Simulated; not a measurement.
All-electron atom: Sn in [Kr] 4d10 5s2 5p2. Calculated with a radial shooting solver on a logarithmic mesh with Libxc functionals: scalar-relativistic Kohn-Sham, PBEsol, spin-unpolarised, spherical densities, finite nucleus; Fermi nuclear charge, rms radius 4.6519 fm.

Normalised radial functions P(r) = r R(r), r in bohr:

```
   r/bohr * 3d (the largest magnitude, 1.81, reaches the edge; | marks zero)
 0.001354 *
 0.001564 *
 0.001821 *
 0.002103 *
 0.002448 *
 0.002827 *
 0.003292 *
 0.003801 *
  0.00439 *
 0.005111 *
 0.005902 *
 0.006871 *
 0.007936 *
 0.009238 *
  0.01067 *
  0.01242 *
  0.01434 *
  0.01657 *
  0.01929 |*
  0.02227 |*
  0.02593 |*
  0.02995 | *
  0.03486 |  *
  0.04026 |   *
  0.04687 |     *
  0.05413 |       *
  0.06251 |         *
  0.07277 |             *
  0.08405 |                 *
  0.09784 |                       *
    0.113 |                             *
   0.1315 |                                   *
   0.1519 |                                         *
   0.1769 |                                               *
   0.2043 |                                                    *
   0.2359 |                                                      *
   0.2746 |                                                      *
   0.3171 |                                                   *
   0.3692 |                                             *
   0.4264 |                                     *
   0.4964 |                            *
   0.5733 |                    *
   0.6674 |            *
   0.7708 |       *
   0.8901 |   *
    1.036 | *
    1.197 |*
    1.393 *
    1.609 *
    1.873 *
    2.163 *
    2.518 *
    2.908 *
    3.359 *
     3.91 *
    4.516 *
    5.257 *
    6.072 *
    7.068 *
    8.163 *
    9.503 *
    10.97 *
```

3d: eigenvalue -473.39 eV, 0 radial nodes, <r> = 0.315 bohr, 90 % of the charge inside 0.496 bohr.

Run time: the run behind this took 0.12 s of wall time on one thread (processor not recorded).
